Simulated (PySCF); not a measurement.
# Electron correlation in Lr(72+) (lawrencium, charge +72)

Starting occupation: [Ar] 3d10 4s2 4p1, 4p1/2 with m_j = +1/2. Calculation: PySCF 2.14, in an uncontracted even-tempered set (15 s from 15 bohr⁻², ratio 2.8; 14 p from 20 bohr⁻², ratio 2.8; 8 d from 35 bohr⁻², ratio 2.8; 4 f from 78 bohr⁻², ratio 3); X2C-1e with screened-nucleus spin-orbit coupling, Gaussian nucleus. Frozen: [Ne]; 21 electrons correlated; the 66 highest virtual spinors left out.

MP2 pair energies summed by pair of shells (mhartree):

| pair | energy | share (%) |
| --- | --- | --- |
| 3d3/2-3d5/2 | -189.53 | 20.9 |
| 3d5/2-3d5/2 | -134.81 | 14.9 |
| 3d5/2-3p3/2 | -68.94 | 7.6 |
| 3d3/2-3d3/2 | -58.12 | 6.4 |
| 3d5/2-4s1/2 | -52.94 | 5.8 |
| 3d3/2-3p3/2 | -47.61 | 5.3 |
| 3d3/2-4s1/2 | -33.13 | 3.7 |
| 3d5/2-3p1/2 | -28.48 | 3.1 |
| 3p3/2-3p3/2 | -27.48 | 3.0 |
| 4p1/2-4s1/2 | -27.35 | 3.0 |
| 4s1/2-4s1/2 | -26.53 | 2.9 |
| 3p1/2-3p3/2 | -26.49 | 2.9 |
| 3d5/2-3s1/2 | -25.35 | 2.8 |
| 3d5/2-4p1/2 | -24.95 | 2.8 |
| 3p3/2-4s1/2 | -22.64 | 2.5 |
| 3d3/2-3p1/2 | -19.08 | 2.1 |
| 3d3/2-3s1/2 | -17.56 | 1.9 |
| 3d3/2-4p1/2 | -15.78 | 1.7 |
| 3p3/2-3s1/2 | -13.86 | 1.5 |
| 3p3/2-4p1/2 | -11.08 | 1.2 |
| 3p1/2-3s1/2 | -7.85 | 0.9 |
| 3p1/2-4s1/2 | -6.75 | 0.7 |
| 3p1/2-3p1/2 | -6.33 | 0.7 |
| 3s1/2-3s1/2 | -4.23 | 0.5 |
| 3s1/2-4s1/2 | -4.02 | 0.4 |
| 3p1/2-4p1/2 | -3.09 | 0.3 |
| 3s1/2-4p1/2 | -2.55 | 0.3 |

Total MP2 correlation energy: -906.51 mhartree.

At this charge the one-electron X2C treatment keeps the bare 1/r₁₂, with no two-electron picture change or Breit term. The effect here is smaller than on the frozen 1s shell.
